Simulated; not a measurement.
Values are calculated unless marked as measured or tabulated.
Lr III, 101 electrons, occupied as [Rn] 5f14 7s1 (the NIST ground configuration). Level of theory: scalar-relativistic Kohn-Sham, LDA (Slater exchange, Perdew-Wang correlation), spin-polarised, spherical densities, finite nucleus; open shells are filled with parallel spins first (spin-orbit coupling, left out, can overturn this in heavy ions); Fermi nuclear charge, rms radius 5.95 fm (estimated from 0.836 A^(1/3) + 0.57 fm) (a radial shooting solver on a logarithmic mesh with Libxc functionals).

Normalised radial functions P(r) = r R(r), r in bohr:

r            6p up  6p down
0.0009066   0.0030   0.0031
0.001453    0.0063   0.0064
0.00233     0.0130   0.0131
0.003736    0.0263   0.0264
0.005942    0.0508   0.0510
0.009526    0.0927   0.0931
0.01527     0.1489   0.1495
0.02448     0.1848   0.1856
0.03894     0.1165   0.1170
0.06243    -0.1105  -0.1110
0.1001     -0.2446  -0.2456
0.1604      0.1117   0.1122
0.2552      0.3088   0.3101
0.4091     -0.3613  -0.3628
0.6559     -0.2091  -0.2098
1.052       0.8122   0.8157
1.686       0.8166   0.8170
2.681       0.2670   0.2614
4.298       0.0248   0.0236
6.891       0.0004   0.0003

6p up: eigenvalue -46.638 eV, 4 radial nodes at r = 0.0510, 0.145, 0.327, 0.721 bohr, <r> = 1.50 bohr, 90 % of the charge inside 2.17 bohr. 6p down: eigenvalue -46.460 eV, 4 radial nodes at r = 0.0510, 0.145, 0.327, 0.721 bohr, <r> = 1.49 bohr, 90 % of the charge inside 2.16 bohr.

The calculation behind this took 0.45 s (wall time) on one thread (processor not recorded).
